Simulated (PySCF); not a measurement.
Someone meant to run SVWN5/def2-SVP in PySCF on C$_{3}$H$_{6}$, charge -1, doublet, geometry from GFN2-xTB (a state made from the parent by changing its charge; the spin is typed, not shown lowest) (in this run its highest filled SCF level lies above zero, so its values depend strongly on the basis, on diffuse functions most of all).

Here is a job for PySCF.
```python
from pyscf import gto, scf, dft

mol = gto.M(
    atom='''
C 
C  1 1.502926
C  2 1.455086 1 117.433463
H  1 1.121858 2 115.927958 3 71.884195
H  1 1.102245 4 105.555336 2 -123.730640
H  1 1.095778 5 107.427137 4 112.621292
H  2 1.104416 3 113.925689 1 133.775369
H  3 1.102453 2 114.497308 7 -177.510513
H  3 1.102015 8 110.340329 2 -130.620935
''',
    basis='def2-svp',
    charge=-1,
    spin=1,
    verbose=4,
)

mf = dft.UKS(mol)
mf.xc = 'lda,vwn'
mf.max_cycle = 2
mf.kernel()
```

It wrote (shortened):

```
nuclear repulsion = 69.0379610295215
number of shells = 36
number of NR pGTOs = 114
number of NR cGTOs = 72
basis = def2-svp
ecp = {}

******** <class 'pyscf.dft.uks.UKS'> ********
method = UKS
initial guess = minao
damping factor = 0
level_shift factor = 0
DIIS = <class 'pyscf.scf.diis.CDIIS'>
diis_start_cycle = 1
diis_space = 8
diis_damp = 0
SCF conv_tol = 1e-09
SCF conv_tol_grad = None
SCF max_cycles = 2
direct_scf = True
direct_scf_tol = 1e-13
number electrons alpha = 13  beta = 12
XC library pyscf.dft.libxc version 7.1.2
    S. Lehtola, C. Steigemann, M. J. T. Oliveira, and M. A. L. Marques,  SoftwareX 7, 1–5 (2018)
XC functionals = lda,vwn
    P. A. M. Dirac,  Math. Proc. Cambridge Philos. Soc. 26, 376 (1930)
    F. Bloch,  Z. Phys. 57, 545 (1929)
    S. H. Vosko, L. Wilk, and M. Nusair,  Can. J. Phys. 58, 1200 (1980)
radial grids:
    Treutler-Ahlrichs [JCP 102, 346 (1995); DOI:10.1063/1.469408] (M4) radial grids

becke partition: Becke, JCP 88, 2547 (1988); DOI:10.1063/1.454033
pruning grids: <function nwchem_prune>
grids dens level: 3
symmetrized grids: False
atomic radii adjust function: <function treutler_atomic_radii_adjust>
small_rho_cutoff = 0
Set gradient conv threshold to 3.16228e-05
tot grids = 101208
init E= -116.510722796617

cycle= 1 E= -116.430857249353  delta_E= 0.0799  |g|= 0.504  |ddm|= 2.12
cycle= 2 E= -115.860004320787  delta_E= 0.571  |g|=    1  |ddm|= 15.2
SCF not converged.
SCF energy = -115.860004320787 after 2 cycles  <S^2> = 0.75189567  2S+1 = 2.0018948
```

Diagnose this run.

max_cycle is too small for the SCF. The run doesn't converge: `SCF not converged.`. Mend: leave the default of 50.
```diff
 mf.xc = 'lda,vwn'
-mf.max_cycle = 2
 mf.kernel()
```
The mended run converges to -116.59785 Eh.
